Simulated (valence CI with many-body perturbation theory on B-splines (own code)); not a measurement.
## Valence orbitals of Rf XCVIII

Calculated by configuration interaction combined with many-body perturbation theory (CI+MBPT): five valence electrons over a frozen Dirac-Fock core [He], a basis of 9 s, 9 p, 8 d, 6 f, 3 g, 1 h functions for each j, with the one-electron correlation potential Σ1, the two-electron term Σ2, the three-electron term Σ3, Breit, model QED; selected CI, second order for the rest (own B-spline code, finite nucleus).

No measured spectrum was set against this ion. As an estimate, large intervals hold to a few tenths of a per cent, small ones and those within an open d or f shell to about a per cent. Among the levels kept, up to 1500 cm⁻¹ of a level comes from second order outside the variational space, and about a tenth of that is noise between levels of different J, which matters for small intervals.

These are the spectroscopic orbitals of the CI (the correlating ones are not listed), shaped by the core and the other valence electrons. h is the expectation value of the core's Dirac-Fock operator, without the valence repulsion; Σ1 is computed up to l = 3 at one energy for each symmetry, that of its lowest orbital but kept below the first core excitation, so for empty shells it is not the orbital's own correlation shift; Breit and QED include the response of the core.

| Orbital | h (hartree) | Σ1 (cm⁻¹) | Breit (cm⁻¹) | QED (cm⁻¹) | ⟨r⟩ (bohr) |
| --- | --- | --- | --- | --- | --- |
| 2s1/2 | -1652.9 | -2311 | 436820 | 625020 | 0.04522 |
| 3s1/2 | -696.82 | -629 | 115687 | 174805 | 0.1104 |
| 4s1/2 | -377.37 | -250 | 44038 | 69764 | 0.2064 |
| 5s1/2 | -235.31 | -123 | 21508 | 34392 | 0.3330 |
| 2p1/2 | -1640.7 | -8380 | 906672 | 121815 | 0.03569 |
| 3p1/2 | -693.6 | -2041 | 224874 | 25720 | 0.1014 |
| 4p1/2 | -376.1 | -790 | 82472 | 9780 | 0.1979 |
| 5p1/2 | -234.69 | -385 | 39942 | 4740 | 0.3250 |
| 2p3/2 | -1351.1 | -2434 | 183299 | 114430 | 0.04699 |
| 3p3/2 | -607.27 | -624 | 55016 | 30505 | 0.1180 |
| 4p3/2 | -340.34 | -249 | 33896 | 12334 | 0.2202 |
| 5p3/2 | -216.7 | -124 | 17136 | 6173 | 0.3530 |
| 3d3/2 | -606.22 | -253 | 6491 | 1814 | 0.09878 |
| 4d3/2 | -339.9 | -115 | 3642 | 1443 | 0.2014 |
| 5d3/2 | -216.47 | -60.7 | 1642 | 872 | 0.3346 |
| 3d5/2 | -586.58 | -173 | 1850 | 8912 | 0.1037 |
| 4d5/2 | -331.51 | -77.5 | 1054 | 4321 | 0.2075 |
| 5d5/2 | -212.17 | -40.6 | 507 | 2328 | 0.3419 |
| 4f5/2 | -331.38 | -16.5 | 34.3 | -888 | 0.1777 |
| 5f5/2 | -212.11 | -9.7 | 28.8 | -410 | 0.3124 |
| 4f7/2 | -327.49 | -14.2 | 10.6 | 912 | 0.1809 |
| 5f7/2 | -210.1 | -8.2 | 8.9 | 511 | 0.3161 |
| 5g7/2 | -210.09 |  | 0.1 | -306 | 0.2755 |
| 5g9/2 | -208.92 |  | 0.0 | 244 | 0.2780 |

Among the shells of the start configuration 2s2 2p3, Σ1 is largest in size for 2p1/2, where it is 0.0023 % of h.

Lowest root of each symmetry, sizes in configuration state functions:

```
  J  Parity  Roots  Reference  Variational  Second order  Change by selected CI (cm⁻¹)  Change by second order (cm⁻¹)
1/2    even     13         56        39989         92057                        -74643                            -64
3/2    even     16         77        39993        225128                        -77206                           -591
5/2    even     13         67        39996        291916                        -65010                           -736
7/2    even      5         35        39994        186580                        -57755                           -342
9/2    even      2         16        30959         93538                        -54711                            -15
1/2     odd     12         66        39997         97761                        -61612                            -86
3/2     odd     16        100        40000        201133                        -77204                           -227
5/2     odd     11         85        40000        292771                        -57210                           -759
7/2     odd      6         54        39997        250863                        -66633                           -213
9/2     odd      2         22        39983        182506                        -45016                            -15
```

The run behind this took 2.9 min on one thread of Arm Neoverse V1. The host was shared with other jobs, which can slow a run.
